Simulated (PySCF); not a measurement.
Here is a job for PySCF.
```python
from pyscf import gto, scf, dft

mol = gto.M(
    atom='''
C    -0.01475717    0.01116275   -1.16276182
C     0.00347482   -0.00262846    0.27379184
N     0.01797420   -0.01359621    1.41624111
H    -0.00999740    1.04135020   -1.51688517
H     0.86504779   -0.50670455   -1.54285244
H    -0.91317570   -0.49067797   -1.52013028
''',
    basis='3-21g',
    verbose=4,
)

mf = dft.RKS(mol)
mf.xc = 'pbe0'
mf.kernel()
mf.analyze()
```

Q: What does this run give for the dipole moment, number of basis functions, nuclear repulsion energy, HOMO-LUMO gap?

A: 
```
Quantity                        Value
-------------------------  ----------
dipole moment                  3.64 D
number of basis functions          33
nuclear repulsion energy   59.1247 Eh
HOMO-LUMO gap                11.03 eV
```
